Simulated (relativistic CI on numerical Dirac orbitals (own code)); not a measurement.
**One change at a time: Fl LXXI**

Base calculation: Dirac-Coulomb-Breit CI, orbitals from a KLI potential per configuration, model QED (radiative potential, 1s self-energy scaled to tabulated hydrogen-like ionisation energies up to Z = 110 and extrapolated), unscaled Slater integrals.

CI space (outside the closed core [Ar] 3d10): 4s2 4p6 4d8, 4s2 4p6 4d7 4f, 4s2 4p5 4d9, 4s2 4p5 4d8 4f, 4s 4p6 4d9, 4s 4p6 4d8 4f, 4s2 4p6 4d7 5s, 4s2 4p6 4d6 4f 5s, 4s2 4p6 4d7 5p, 4s2 4p5 4d8 5s, 4s2 4p6 4d7 5f, 4s2 4p6 4d6 5s 5p, 4p6 4d9 4f, 4s2 4p6 4d7 6p, 4s 4p6 4d8 5p, 4p6 4d9 5p, 4p6 4d10, 4p5 4d10 4f, 4p6 4d9 5s, 4p5 4d10 5s, 4p5 4d9 4f 5s. Double excitations out of closed p, d and f shells are left out; levels of such configurations are missing from the list, as are those of other unlisted configurations, and high levels can miss mixing partners.

Variants: (1) valence Slater integrals scaled by 0.9; (2) one mean potential for all configurations; (3) only the first configuration. Shifts of the energy above 4s2 4p6 4d8 3F_4, in eV, for the lowest level and the first level of each name with at least 55 % of one term (blank where a level changes its place among those of its configuration and J or its character, or is not in the variant):

| Level | Base | Δ(1) | Δ(2) | Δ(3) |
| --- | --- | --- | --- | --- |
| 4s2 4p6 4d8 3F_4 | 0.000 | 0.000 | 0.000 | 0.000 |
| 4s2 4p6 4d8 1S_0 | 23.631 | -2.344 | -0.004 | -1.210 |
| 4s2 4p6 4d8 3F_3 | 164.832 | +0.129 | +0.005 | -0.505 |
| 4s2 4p6 4d8 1G_4 | 175.507 | -0.977 | +0.003 | -0.359 |
| 4s2 4p6 4d8 3P_1 | 175.594 | -0.912 | +0.003 | -0.675 |
| 4s2 4p6 4d8 3F_2 | 335.375 | -0.298 | +0.009 | -1.023 |
| 4s2 4p6 4d8 3P_0 | 353.941 | -2.182 | +0.006 | -1.536 |
| 4s2 4p6 4d7 4f 3D°_1 | 394.242 | +0.186 | -0.371 |  |
| 4s2 4p6 4d7 4f 3P°_0 | 402.573 | -0.630 | -0.368 |  |
| 4s2 4p5 4d9 3F°_4 | 516.427 | +1.681 | -0.429 |  |
| 4s2 4p6 4d7 4f 5D°_0 | 552.858 | +0.881 | -0.385 |  |

At this charge energies of transitions that change n are usually good to better than 1 %, and those within a shell (Δn = 0) to a few per cent.

Ionisation energy from the two ground configurations alone: base 5304.96 eV.

LS names give the leading component of a level, which can be under half, so a name can repeat, a term be missing and a line seem to break the LS rules.

Time and hardware: 4 timed runs behind this took 0.05 to 2.1 s of wall time each, on one thread of Intel Xeon 6975P-C (Granite Rapids). The hosts were shared, so the times are rough.
